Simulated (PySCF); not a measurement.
A mixed set of molecules. Theory: PySCF 2.14.0, density-fitted response routines, TDDFT CAM-B3LYP/def2-SVPD, vertical, gas phase, core orbitals frozen in the response. Geometries: PBE0-D3(BJ)/def2-SVP; one conformer of each isolated species. Triplets are in the Tamm–Dancoff approximation. 'Strongest' means the level of largest summed f among the lowest 10 singlets; it needn't be the same kind of state in each. Relativistic effects are left out although some hold elements past zinc.

Task: Rank by computed LUMO energy, lowest first.
A. `CC(=O)[C@@H]1CCOBO1`
B. `CCC[SiH2]O[SiH3]`
C. `COCC([SiH3])[SiH3]`
D. `CC1=C[O][GaH2-][O+]=C1`

Result: D (-1.05 eV), A (0.19 eV), B (0.88 eV), C (1.07 eV).

```tsv
SMILES	LUMO (eV)	α (au)	f (strongest)	gap (eV)	f (S1)	T1 (eV)	S1 mainly
CC1=C[O][GaH2-][O+]=C1	-1.05	83.2	0.10	7.13	0.104	2.59	H→L (98%)
CC(=O)[C@@H]1CCOBO1	0.19	77.7	0.03	9.18	0.000	3.84	H→L (89%)
CCC[SiH2]O[SiH3]	0.88	94.3	0.20	10.51	0.001	6.94	H-1→L (78%)
COCC([SiH3])[SiH3]	1.07	98.3	0.09	10.25	0.022	7.06	H→L (66%)
```

H and L stand for HOMO and LUMO.

- `CC1=C[O][GaH2-][O+]=C1`: Löwdin shares by element: HOMO carbon 36% or more, oxygen 30% (atoms not listed hold the other 34%); LUMO carbon 49% or more, oxygen 30% (atoms not listed hold the other 21%).
- `CC(=O)[C@@H]1CCOBO1`: S1 has the pattern of n→π* at C=O.
- `CCC[SiH2]O[SiH3]`: Löwdin shares by element: HOMO carbon 32% or more, silicon 18% or more, oxygen 18% (atoms not listed hold the other 32%); LUMO silicon 47%, oxygen 11%, hydrogen 8% or more (atoms not listed hold the other 34%).
- `COCC([SiH3])[SiH3]`: Löwdin shares by element: HOMO oxygen 55%, carbon 20% or more, hydrogen 6% or more (atoms not listed hold the other 19%); LUMO silicon 35%, carbon 16% or more (atoms not listed hold the other 50%).

Timing: 4 timed runs behind this (TDDFT CAM-B3LYP/def2-SVPD; inputs of 14 to 18 atoms) needed 3.7 to 5.1 min of wall time each, on one thread of Arm Neoverse N1 or Arm Neoverse V2 (where recorded). Some hosts were shared, so the times are rough.
